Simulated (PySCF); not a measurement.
VO2F, SMILES [F][V](=[O])=[O], multiplicity 1. Heavy atoms are numbered as in [V:1](=[O:2])(=[O:3])[F:4].

Coordinates come from a B3LYP-D3(BJ)/def2-SVP optimisation. The multiplicity is an assumed one; other spin states were not compared.

These are PySCF with PBE/def2-TZVPD values and carry that method's errors.

Mulliken values depend strongly on the basis, most of all with diffuse functions as here. ESP charges are fitted to the potential on shells at 1.4 to 2.0 van der Waals radii. Atomic charges (e), one atom of each kind:

| atom | IAO | Mulliken | ESP fit | meta-Löwdin |
|---|---|---|---|---|
| V1 | … | 1.74 | 1.52 | 1.34 |
| O2 | … | -0.58 | -0.54 | -0.43 |
| F4 | … | -0.58 | -0.45 | -0.48 |

### Question
What belongs in the gaps? (An estimate is asked for; the answer gives what the named calculation found.)

### Answer

- V1, IAO: 1.40
- O2, IAO: -0.46
- F4, IAO: -0.48
